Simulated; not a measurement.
Values are calculated unless marked as measured or tabulated.
Species: the samarium ion Sm22+. Configuration: [Kr] 4d2 5d2 (not the ground configuration).

Code: a radial shooting solver on a logarithmic mesh with Libxc functionals. Model: scalar-relativistic Kohn-Sham, PBE, spin-polarised, spherical densities, point nucleus; open shells are filled with parallel spins first (spin-orbit coupling, left out, can overturn this in heavy ions).

Energy parts (hartree):
total: -10199.4629
kinetic: 10920.3067
electron-nucleus: -23832.8358
Hartree: 2922.5333
exchange-correlation: -209.4671

Orbitals (lengths in bohr, moments of r in powers of bohr; <r^-3> diverges for s and p1/2; r(90%) holds 90 % of the orbital's charge):
[
 {"orbital": "1s up", "occ.": "1", "eigenvalue (hartree)": "-1740.563", "<r>": "0.02274", "r(90%)": "0.0411", "<1/r>": "68.83", "<r^-3>": "-"},
 {"orbital": "1s down", "occ.": "1", "eigenvalue (hartree)": "-1740.562", "<r>": "0.02274", "r(90%)": "0.0411", "<1/r>": "68.83", "<r^-3>": "-"},
 {"orbital": "2s up", "occ.": "1", "eigenvalue (hartree)": "-305.4709", "<r>": "0.09696", "r(90%)": "0.150", "<1/r>": "15.94", "<r^-3>": "-"},
 {"orbital": "2s down", "occ.": "1", "eigenvalue (hartree)": "-305.3937", "<r>": "0.09696", "r(90%)": "0.150", "<1/r>": "15.94", "<r^-3>": "-"},
 {"orbital": "2p up", "occ.": "3", "eigenvalue (hartree)": "-275.2064", "<r>": "0.08544", "r(90%)": "0.139", "<1/r>": "14.95", "<r^-3>": "10170"},
 {"orbital": "2p down", "occ.": "3", "eigenvalue (hartree)": "-275.1456", "<r>": "0.08543", "r(90%)": "0.139", "<1/r>": "14.96", "<r^-3>": "10170"},
 {"orbital": "3s up", "occ.": "1", "eigenvalue (hartree)": "-85.76119", "<r>": "0.2534", "r(90%)": "0.371", "<1/r>": "5.869", "<r^-3>": "-"},
 {"orbital": "3s down", "occ.": "1", "eigenvalue (hartree)": "-85.72156", "<r>": "0.2533", "r(90%)": "0.371", "<1/r>": "5.870", "<r^-3>": "-"},
 {"orbital": "3p up", "occ.": "3", "eigenvalue (hartree)": "-76.30106", "<r>": "0.2514", "r(90%)": "0.376", "<1/r>": "5.537", "<r^-3>": "2136"},
 {"orbital": "3p down", "occ.": "3", "eigenvalue (hartree)": "-76.25684", "<r>": "0.2512", "r(90%)": "0.375", "<1/r>": "5.538", "<r^-3>": "2137"},
 {"orbital": "3d up", "occ.": "5", "eigenvalue (hartree)": "-63.64476", "<r>": "0.2284", "r(90%)": "0.355", "<1/r>": "5.260", "<r^-3>": "291.2"},
 {"orbital": "3d down", "occ.": "5", "eigenvalue (hartree)": "-63.57927", "<r>": "0.2284", "r(90%)": "0.355", "<1/r>": "5.260", "<r^-3>": "291.1"},
 {"orbital": "4s up", "occ.": "1", "eigenvalue (hartree)": "-34.09265", "<r>": "0.5385", "r(90%)": "0.764", "<1/r>": "2.665", "<r^-3>": "-"},
 {"orbital": "4s down", "occ.": "1", "eigenvalue (hartree)": "-33.88886", "<r>": "0.5384", "r(90%)": "0.763", "<1/r>": "2.665", "<r^-3>": "-"},
 {"orbital": "4p up", "occ.": "3", "eigenvalue (hartree)": "-30.71176", "<r>": "0.5564", "r(90%)": "0.796", "<1/r>": "2.509", "<r^-3>": "584.8"},
 {"orbital": "4p down", "occ.": "3", "eigenvalue (hartree)": "-30.50802", "<r>": "0.5563", "r(90%)": "0.796", "<1/r>": "2.509", "<r^-3>": "584.3"},
 {"orbital": "4d up", "occ.": "2", "eigenvalue (hartree)": "-26.03754", "<r>": "0.5693", "r(90%)": "0.831", "<1/r>": "2.323", "<r^-3>": "74.58"},
 {"orbital": "4d down", "occ.": "0", "eigenvalue (hartree)": "-25.83148", "<r>": "0.5690", "r(90%)": "0.831", "<1/r>": "2.324", "<r^-3>": "74.66"},
 {"orbital": "5d up", "occ.": "2", "eigenvalue (hartree)": "-14.39951", "<r>": "1.073", "r(90%)": "1.51", "<1/r>": "1.276", "<r^-3>": "28.30"},
 {"orbital": "5d down", "occ.": "0", "eigenvalue (hartree)": "-14.15153", "<r>": "1.070", "r(90%)": "1.51", "<1/r>": "1.282", "<r^-3>": "28.68"}
]

The highest occupied level is 5d up at -391.83 eV. The configuration is held as typed, so some empty levels lie below it. Spin moment in Bohr magnetons: 4. Summed over all electrons, <r^2> = 7.357 bohr^2, which gives a Langevin (diamagnetic) susceptibility term of -5.83 x 10^-6 cm^3/mol. The density falls to 0.001 e/bohr^3 at r = 2.06 bohr.

Run time: the calculation behind this took 0.22 s on one thread (processor not recorded).
